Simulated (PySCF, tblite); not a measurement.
Isomers of C9H7 (doublet state), one GFN2-xTB conformer each. Single-point energies are computed at B3LYP/pcH-1 (PySCF, gas phase, no added dispersion term), electronic only. GFN2-xTB treats the open shell by occupation alone, and not every SCF solution was tested for stability.

**Question.** Rank them by B3LYP/pcH-1 energy, lowest first (kJ/mol).
A. `C#CC([C]=CC)=C=C=C` [radical]
B. `C1/C(=C/C)C(C#C)=[C]C=1` [radical]
C. `[CH:1]#[C:2][C:3]#[C:4][C@@H:5]([C:6]#[CH:7])[CH2:8][CH2:9]` (doublet state) with C4–C5–C8–C9 67°, C5–C8–C9–H -86° and 82°
D. `C#CC1=CC=C/C1=[C]\C` [radical]
E. `[H]/[C:1]=[C:2]([CH3:3])/[C:4]([C:5]#[CH:6])=[CH:7]/[C:8]#[CH:9]` (doublet state) with C1–C2–C4–C5 180°

**Answer.** D (0.0), B (45.1), A (99.8), E (175.5), C (201.6).

GFN2-xTB itself gives, in the same order: 0.0, 45.8, 109.0, 191.8, 207.9. Both levels put the same isomer lowest; measured from each level's own lowest isomer, the values differ by up to 16.3 kJ/mol ([H]/[C]=C(C)/C(C#C)=C/C#C: 191.8 against 175.5).

**Question.** What happens when harmonic zero-point energies from GFN2-xTB frequencies are added?

**Answer.** 
```
                   SMILES  ZPE (kJ/mol)  electronic (kJ/mol)  with ZPE (kJ/mol)
      C#CC1=CC=C/C1=[C]\C         310.3                  0.0                0.0
      C#CC1=[C]C=C/C1=C/C         312.4                 45.1               47.3
       C#CC([C]=CC)=C=C=C         300.4                 99.8               90.0
[H]/[C]=C(C)/C(C#C)=C/C#C         300.6                175.5              165.8
  C#CC#C[C@@H](C#C)C[CH2]         299.2                201.6              190.5
```

The zero-point energies span 13.2 kJ/mol. The order is unchanged.

Wall time of the runs with 16 atoms in the input: PySCF (5 runs), 82 s to 3.3 min each. They ran on one thread of various Arm Neoverse and Intel Xeon processors. Each time covers all that its run computed. The hosts were shared with other jobs, which can slow a run.
